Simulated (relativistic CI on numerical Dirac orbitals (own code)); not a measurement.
Sensitivity of the levels of Mt³⁹⁺ to α and to the nuclear radius

Method of calculation: Dirac-Coulomb-Breit CI, orbitals from a KLI potential per configuration, derivatives by finite differences, unscaled Slater integrals, QED left out (own radial code, finite nucleus).

CI space (outside the closed core [Kr] 4d10 4f14 5s2): 5p6.5d2, 5p6.5d.5f, 5p5.5d3, 5p6.5f2, 5p6.5d.6s, 5p6.5f.6s, 5p6.5d.6p. Double excitations out of closed p, d and f shells are left out; levels of such configurations are missing from the list, as are those of other unlisted configurations, and high levels can miss mixing partners.

With x = (α/α₀)² − 1 an excitation energy changes as ω = ω₀ + qx; K = 2q/ω₀ is the relative enhancement. Terms are leading LS components, so labels can repeat. The field-shift factor is F = δν/δ⟨r²⟩ for the transition from the lowest level.

Lowest level 5p6.5d2 3F_2.

```
        Level  ω₀ (cm⁻¹)  q (cm⁻¹)  F (GHz/fm²)
 5p6.5d2 3P_0      56628      4158         4.59
 5p6.5d2 3F_3     270732    285600         86.1
 5p6.5d2 3P_2     296008    285000           89
 5p6.5d2 3P_1     305218    286200           89
 5p6.5d2 1G_4     308640    287000         89.4
 5p6.5d2 3F_4     562796    570300          174
 5p6.5d2 1D_2     581806    571700          178
 5p6.5d2 1S_0     638610    569000          180
5p5.5d3 3D°_2    1252473     92620          192
5p5.5d3 5D°_1    1268444    101800          195
5p5.5d3 3P°_0    1274911     91750          194
5p5.5d3 3F°_3    1287532     91230          194
5p5.5d3 5F°_3    1493011    373800          277
5p5.5d3 5S°_2    1509586    375800          277
5p5.5d3 5G°_4    1513098    375300          279
5p5.5d3 5D°_2    1526179    380600          279
5p5.5d3 5D°_1    1529429    375800          274
5p5.5d3 3P°_0    1537846    374500          276
5p5.5d3 3G°_5    1539510    376000          281
5p5.5d3 3G°_3    1540081    377100          279
5p5.5d3 3F°_4    1540756    374000          280
5p5.5d3 3H°_6    1545443    371200          281
5p5.5d3 3G°_4    1564521    374700          282
```

At this charge energies of transitions that change n are usually good to better than 1 %, and those within a shell (Δn = 0) to a few per cent. Terms inside the open d or f shell come out 10 to 20 % too wide with unscaled integrals.

(1) Which transition from the lowest level has the largest |K|?

Answers

(1) 5p6.5d2 3F_3 at 270732 cm⁻¹, K = 2.11.
